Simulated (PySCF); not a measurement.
copper atom (Cu), doublet.

The PySCF input:
```python
from pyscf import gto, scf, dft

mol = gto.Mole()
mol.atom = '''
    Cu    0.000000    0.000000    0.000000
'''
mol.basis = 'def2-tzvp'
mol.charge = 0
mol.spin = 1
mol.verbose = 4
mol.build()

mf = dft.UKS(mol)
mf.xc = 'b3lyp'
mf.kernel()
mf.analyze()
```

Question: What does this run give for the number of basis functions, total energy, <S^2>, HOMO energy, dipole moment?

Answer: 
```
Quantity                          Result
-------------------------  -------------
number of basis functions             45
total energy               -1640.5422 Eh
<S^2>                              0.751
HOMO energy                     -5.34 eV
dipole moment                     0.00 D
```

These values belong to the state on which the SCF converged, which isn't shown to be the lowest.
